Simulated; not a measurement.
Worked example: CBrClF2 + C2H4FIn → CBrF3 + C2H4ClIn

Gas-phase species: CBrClF2 `FC(F)(Cl)Br`, singlet; C2H4FIn `C=[CH][InH][F]`, singlet; CBrF3 (bromofluoroform) `FC(F)(F)Br`, singlet; C2H4ClIn `C=[CH][InH][Cl]`, singlet. The partners trade Cl for F: C–Cl and In–F bonds give way to C–F and In–Cl.

Shapes, held fixed at every level: PBE0-D4/def2-TZVP. Flexible molecules stand in one conformer, not always the lowest. Programs: an electronic-structure code. Electronic energies: no zero-point or thermal term.

At CCSD(T)/def2-TZVPP; 1 Eh = 2625.50 kJ/mol:

```
 species   energy (Eh)
 CBrClF2  -3269.936163
 C2H4FIn   -367.688921
   CBrF3  -2909.963939
C2H4ClIn   -727.697304
```

Work out ΔE of the reaction at this level.


1. Products less reactants: (-2909.963939) + (-727.697304) − [(-3269.936163) + (-367.688921)] = -0.036159 Eh = -94.9 kJ/mol.

Other levels give -125.0 (HF/def2-TZVPP) to -87.5 kJ/mol (B3LYP-D4/def2-TZVPP). No measured value is set beside it here. For atoms past krypton def2 sets carry core potentials with scalar relativity. Relativity is left out for Br. Outer-core shells of Br, In are correlated, in sets that cover them unevenly.

Timing: 27 timed runs behind this (inputs of 5 to 8 atoms) took 1.6 s to 4.8 min of wall time each (median 11 s), on 2 to 4 threads of Arm Neoverse V2 (where recorded), plus one NVIDIA H100 GPU for 2 of the runs. Some hosts and some GPUs were shared, and the program was a development build.
